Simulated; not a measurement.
Ru II, configuration [Ar] 3d10 4s2 4p5.75 4d7 5s0.25 (fractional occupations, a model configuration).

Calculated with a radial shooting solver on a logarithmic mesh with Libxc functionals: Dirac Kohn-Sham, PBE, spin-unpolarised, spherical densities, point nucleus; open shells are shared between the two j in proportion to 2j + 1.

Energy parts (eV):
total: -123291.232
kinetic: 128300.969
electron-nucleus: -297891.571
Hartree: 49929.742
exchange-correlation: -3630.372

Orbitals (lengths in bohr, moments of r in powers of bohr):
orbital     occ.  eigenvalue (eV)      <r^4>      <r>
1s1/2          2        -21935.45  5.908e-06  0.03343
2s1/2          2        -3160.789   0.001074   0.1453
2p1/2          2        -2921.244  0.0007079   0.1236
2p3/2          4        -2790.311  0.0008015   0.1284
3s1/2          2        -564.0269    0.05311   0.4024
3p1/2          2        -471.0986    0.05395   0.3956
3p3/2          4        -448.8830    0.05971   0.4063
3d3/2          4        -284.4346    0.05846   0.3821
3d5/2          6        -280.1066    0.06039   0.3855
4s1/2          2         -85.0381      2.089    1.018
4p1/2    1.91667         -57.3815      3.118    1.105
4p3/2    3.83333         -53.9881      3.490    1.136
4d3/2        2.8         -13.6580      20.17    1.600
4d5/2        4.2         -13.3144      21.35    1.621
5s1/2       0.25         -10.8498      169.2    3.024
5p1/2          0          -6.5147      451.7    3.830
5p3/2          0          -6.2956      498.1    3.931

The highest occupied level is 5s1/2 at -10.850 eV. Summed over all electrons, <r^2> = 38.96 bohr^2, which gives a Langevin (diamagnetic) susceptibility term of -30.9 x 10^-6 cm^3/mol.

Run time: the calculation behind this took 0.13 s (wall time) on one thread (processor not recorded).
